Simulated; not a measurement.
Reactions of C2H5NO (`CC(N)=O`).

Isolated molecules relaxed with PBE0-D4/def2-TZVP; ΔE leaves out vibrations. CCSD(T)/CBS is the MP2 limit (def2-TZVPP, def2-QZVPP) plus CCSD(T) − MP2 in def2-TZVPP, frozen cores. This one scheme is used for every species. Functionals use def2-TZVPP. Elements past krypton have def2 core potentials. For Ge, Sn, W outer-core shells are correlated without core-valence functions, which leaves a few kJ/mol of doubt a bond. Scalar relativity is left out up to krypton. Each species was taken in one conformer, which may not be the lowest. Close contacts that the SMILES don't draw, and that count in the energies: Sn···O 2.65 Å in `CC(=O)[O][SnH3]`.

| reaction | CCSD(T)/CBS(def2) (kJ/mol) |
| --- | --- |
| `CC(N)=O` + `[OH][SnH3]` → `CC(=O)[O][SnH3]` + NH₃ | ? |
| `CC(N)=O` + `[O]=[W](=[O])([OH])[F]` → `C[O][W](=[O])(=[O])[F]` + `NC=O` | 68 |
| `CC(N)=O` + `CO[SiH](N)F` → `CN[SiH](F)OC` + `NC=O` | 64 |
| `CC(N)=O` + H₂ → `NC=O` + CH₄ | -44 |
| `CC(N)=O` + `[OH][GeH3]` → `CC(=O)[O][GeH3]` + NH₃ | -19 |

**Question.** Fill in the missing values. (An estimate is asked.)

**Answer.** Computed: `CC(N)=O` + `[OH][SnH3]` → `CC(=O)[O][SnH3]` + NH₃: -38.2 kJ/mol.

Largest T1 diagnostic: 0.023, for `[O]=[W](=[O])([OH])[F]`.

Wall-clock times of runs on species here: PBE0-D4/def2-TZVP vibrational analysis (12 runs), 0.15 s to 3.2 min each. They ran on 2 to 4 threads of various AMD EPYC, Arm Neoverse and Intel Xeon processors (where recorded). Some shared hosts; development build.
